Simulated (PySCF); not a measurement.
# Radial density of Cm⁵⁵⁺ (curium, charge +55)

M06-L, [Kr] 4d5, high-spin 6S determinant. Computed with PySCF 2.14 in an even-tempered Gaussian basis (18 s from 7.7 bohr⁻², ratio 2.5; 14 p from 10 bohr⁻², ratio 2.5; 8 d from 10 bohr⁻², ratio 2.5; 4 f from 45 bohr⁻², ratio 2.7; 3 g from 67 bohr⁻², ratio 2.7), with the spin-free X2C one-electron Hamiltonian (Gaussian nucleus).

```
r (bohr)  4πr²ρ (e/bohr)  4πr²(ρα − ρβ)
  0.0123           129.6         0.0205
  0.0206           132.8         0.2065
  0.0347           187.6         1.5755
  0.0584           155.1         6.7667
  0.0982           169.7         8.1997
   0.165           100.8         0.7729
   0.278           68.69        23.0719
   0.467           10.20         4.0318
   0.786         0.03074         0.0168
```

Densities and radii are taken from the X2C orbitals without a picture-change correction, which distorts them close to the nucleus.

Spin-orbit coupling, which splits the p, d and f shells strongly at this Z, is absent. Spin-orbit coupling is strong in this species (close to jj coupling), so the high-spin LS determinant is a model state, not a physical level.
